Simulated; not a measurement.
All-electron atom: At2+ in [Hg] 6p3.

Calculated with a radial shooting solver on a logarithmic mesh with Libxc functionals: scalar-relativistic Kohn-Sham, PBE, spin-unpolarised, spherical densities, point nucleus.

Energy parts (hartree):
part                       energy
total                 -22866.8535
kinetic                26143.2193
electron-nucleus      -57259.0174
Hartree                 8659.4782
exchange-correlation    -410.5337

Orbitals (lengths in bohr, moments of r in powers of bohr; r(90%) holds 90 % of the orbital's charge):
| orbital | occ. | eigenvalue (hartree) | r(90%) | <r> |
|---|---|---|---|---|
| 1s | 2 | -3526.621 | 0.0281 | 0.01528 |
| 2s | 2 | -639.9094 | 0.100 | 0.06428 |
| 2p | 6 | -544.1391 | 0.0961 | 0.05883 |
| 3s | 2 | -156.6654 | 0.243 | 0.1659 |
| 3p | 6 | -129.5055 | 0.252 | 0.1685 |
| 3d | 10 | -103.1277 | 0.237 | 0.1528 |
| 4s | 2 | -37.44053 | 0.520 | 0.3632 |
| 4p | 6 | -28.54929 | 0.562 | 0.3884 |
| 4d | 10 | -18.66617 | 0.603 | 0.4064 |
| 4f | 14 | -7.85448 | 0.657 | 0.4177 |
| 5s | 2 | -7.55881 | 1.12 | 0.7884 |
| 5p | 6 | -4.99671 | 1.28 | 0.8947 |
| 5d | 10 | -2.15546 | 1.66 | 1.118 |
| 6s | 2 | -1.36853 | 2.70 | 1.884 |
| 6p | 3 | -0.84792 | 3.41 | 2.355 |

The highest occupied level is 6p at -23.073 eV. For comparison, the ionisation energy in NIST's Atomic Spectra Database is 26.58 eV (semi-empirical). In exact Kohn-Sham theory the highest level is minus the ionisation energy, but local and semilocal functionals leave it too shallow, through self-interaction and a potential that decays too fast; potentials with the right tail come closer.

Beside tabulated values, note that spin-unpolarised runs miss the spin-polarisation part of the exchange energy of open shells, and scalar-relativistic runs lack spin-orbit coupling.

The calculation behind this needed 0.23 s of wall time on one thread (processor not recorded).
